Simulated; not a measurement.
Reaction (formal exchange of groups at the Al–C bond): `F/C=[CH]/[AlH2]` + `CC1(Cl)C=C1` → `C[C]1([AlH2])C=C1` + `F/C=C/Cl`

Isolated molecules relaxed with PBE0-D4/def2-TZVP; ΔE leaves out vibrations. CCSD(T)/CBS is the MP2 limit (def2-TZVPP, def2-QZVPP) plus CCSD(T) − MP2 in def2-TZVPP, frozen cores. Double bonds are as drawn, so ΔE can hold a change between cis and trans. DFT in def2-TZVPP.

`F/C=[CH]/[AlH2]`:

Z-matrix (Å, degrees):
```
C
C 1 1.326
F 1 1.337 2 123.5
H 1 1.087 2 126.0 3 -180.0
Al 2 1.927 1 118.2 3 180.0
H 2 1.088 1 116.4 3 0.0
H 5 1.584 2 121.1 1 -180.0
H 5 1.587 2 117.0 1 0.0
```

`CC1(Cl)C=C1`:

```xyz
10

C    -0.471   -0.520   -1.092
C    -0.249   -0.004    0.301
Cl   -1.749   -0.285    1.291
C     0.578    1.152    0.657
C     1.031   -0.009    1.015
H    -1.311   -0.008   -1.565
H    -0.693   -1.589   -1.078
H     0.427   -0.355   -1.693
H     0.665    2.226    0.646
H     1.772   -0.607    1.519
```

`C[C]1([AlH2])C=C1`:

Z-matrix (Å, degrees):
```
C
C 1 1.520
H 1 1.095 2 111.6
H 1 1.095 2 111.6 3 119.4
H 1 1.096 2 111.2 3 -120.3
Al 2 1.951 1 119.8 3 -59.7
C 2 1.532 1 117.2 3 92.3
C 2 1.532 1 117.2 3 148.4
H 6 1.591 2 117.9 1 179.5
H 6 1.595 2 122.2 1 -0.5
H 7 1.077 2 144.4 1 -73.8
H 8 1.077 2 144.4 1 73.8
```

`F/C=C/Cl`:

Z-matrix (Å, degrees):
```
C
C 1 1.320
F 1 1.333 2 120.7
H 1 1.083 2 125.5 3 -179.9
Cl 2 1.713 1 121.4 3 180.0
H 2 1.081 1 122.6 3 -0.0
```

Q: Is it downhill or uphill in electronic energy at CCSD(T)/CBS, and by how much? (Estimate.)

A: Computed: Uphill: ΔE = +19.8 kcal/mol.

Q: What do these levels give: r2SCAN-D4, ωB97X-V, r2SCAN, SCS-MP2/def2-TZVPP, HF/def2-QZVPP, CCSD/CBS(def2)? (Estimate.)

A: The calculation gave: r2SCAN-D4 21.7, ωB97X-V 20.4, r2SCAN 21.7, SCS-MP2/def2-TZVPP 19.9, HF/def2-QZVPP 22.9, CCSD/CBS(def2) 20.1 kcal/mol.

Largest T1 diagnostic among the species: 0.012.

In def2-TZVPP, CCSD(T) changes the Hartree–Fock value by −3.4 kcal/mol (the triples alone add −0.2 kcal/mol) and MP2 changes it by −2.5 kcal/mol.

Wall-clock times of runs on species here (6 to 12 atoms): PBE0-D4/def2-TZVPP single point (4 runs), 1.7 to 4.3 s each; r2SCAN-D4/def2-TZVPP single point (4 runs), 3 to 8 s each; wB97X-V/def2-TZVPP single point (4 runs), 3.8 to 13 s each; MP2/def2-QZVPP single point (4 runs), 12 to 33 s each; CCSD(T)/def2-TZVPP single point (4 runs), 25 s to 2.3 min each; PBE0-D4/def2-TZVP vibrational analysis (3 runs), 45 s to 2.6 min each. They ran on 2 to 4 threads of various AMD EPYC and Arm Neoverse processors (where recorded). Some hosts were shared with other jobs. The program was a development build.
